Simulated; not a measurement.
Reaction (ligand exchange at a Ga–C bond): `B[CH]([GaH2])CO` + `O[SiH](S)Cl` → `S[SiH](Cl)[O][GaH2]` + `BCCO`

Calculated with an electronic-structure code (gas phase, PBE0-D4/def2-TZVP geometries, no zero-point term in ΔE). CCSD(T)/CBS is the MP2 limit (def2-TZVPP, def2-QZVPP) plus CCSD(T) − MP2 in def2-TZVPP, frozen cores. DFT in def2-TZVPP. For Ga outer-core shells are correlated without core-valence functions, which leaves a few kJ/mol of doubt a bond. Scalar relativity is left out up to krypton. One conformer a species, not always the lowest. Close contacts that the SMILES don't draw, and that count in the energies: O···Ga 2.13 Å in `B[CH]([GaH2])CO`.

| species | PBE-D4 energy (Eh) |
| --- | --- |
| `B[CH]([GaH2])CO` | -2105.47326 |
| `O[SiH](S)Cl` | -1224.53750 |
| `S[SiH](Cl)[O][GaH2]` | -3149.71703 |
| `BCCO` | -180.29759 |

Question: Work out ΔE.

Answer: ΔE = (-3149.71703) + (-180.29759) − (-2105.47326) − (-1224.53750) = -0.00386 Eh = -2.4 kcal/mol. CCSD(T)/CBS gives -3.8 kcal/mol.

Largest T1 diagnostic among the species: 0.013.

The D4 term adds +0.9 kcal/mol with B3LYP and +0.4 kcal/mol with PBE0; it sums over pairs of atoms, weighted by their polarisabilities, and B3LYP, whose exchange is more repulsive, gets the larger term. From PBE to PBE0 (25 % exact exchange), in def2-TZVPP and without D4, ΔE moves by −0.9 kcal/mol.

B3LYP here is the variant with VWN-RPA as its local correlation; programs differ in this.

Wall-clock times of runs on species here (7 to 13 atoms): PBE-D4/def2-TZVPP single point (4 runs), 1.6 to 4 s each on 2 to 4 threads, plus one NVIDIA H100 GPU for one of the runs; PBE0-D4/def2-TZVP vibrational analysis (3 runs), 74 s to 2.6 min each on 2 to 4 threads. They ran on various AMD EPYC, Arm Neoverse and Intel Xeon processors. The hosts and some GPUs were shared, and the program was a development build.
